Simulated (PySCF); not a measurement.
Computed XPS line lists of a few unrelated compounds.

Theory: delta-SCF UKS SCAN, pcX-2 on the ionised atom, pcseg-1 elsewhere, spin-free X2C (PySCF 2.14.0). Geometries: GFN2-xTB; isolated species, one conformer each.

Line lists (1s up to Mg, 2p3/2 beyond; areas count atoms within a level, one atom standing for each set equivalent by bonding):
1. C 1s: 290.08 (area 1), 291.05 (area 1), 291.40 (area 1), 293.12 (area 1), 293.28 (area 1) eV; O 1s: 537.79 eV; F 1s: 693.66 eV
2. C 1s: 291.32 (area 2), 292.70 (area 1), 293.78 (area 1) eV; O 1s: 538.27 eV; Cl 2p3/2: 206.18 eV
3. Si 2p3/2: 113.17 eV; P 2p3/2: 143.97 eV

Structures:
A. `C(/C(=C/F)C=O)=C`
B. `[SiH3][PH3+]`
C. `O=C1CC(Cl)C1`

**Question.** Match each list to its structure.

**Answer.** 
- 1 = A: no other candidate has this set of levels. C 1s: 290.08 terminal =CH2 carbon, 291.05 alkene CH carbon, 291.40 fully substituted alkene carbon, 293.12 vinylic C–F carbon, 293.28 aldehyde carbon; O 1s: 537.79 aldehyde oxygen; F 1s: 693.66 vinyl fluorine.
- 2 = C: no other candidate has this set of levels. C 1s: 291.32 sp3 carbon next to a carbonyl (×2), 292.70 sp3 C–Cl carbon, 293.78 ketone carbonyl carbon; O 1s: 538.27 ketone oxygen; Cl 2p3/2: 206.18 alkyl chlorine.
- 3 = B: no other candidate has this set of levels. Si 2p3/2: 113.17 SiH3 silicon; P 2p3/2: 143.97 phosphorus bonded to Si and 3 H.

The 2p values aren't plain energy differences: one relaxed spin-free 2p hole is combined with a matrix within the shell (ground-state 2p orbital-energy differences and spin–orbit coupling). 2p3/2, the mean of its two sublevels, lies a third of the splitting below the shell's mean and 2p1/2 two thirds above it; the statistical areas are 2:1. 2 of these hole states are spin-contaminated (⟨S²⟩ up to 0.99, against 0.75; counted from 0.85) and less certain.

Cost: 3 timed runs behind this (inputs of 8 to 12 atoms) needed 10 s to 2.6 min of wall time each, on one thread (processor not recorded).
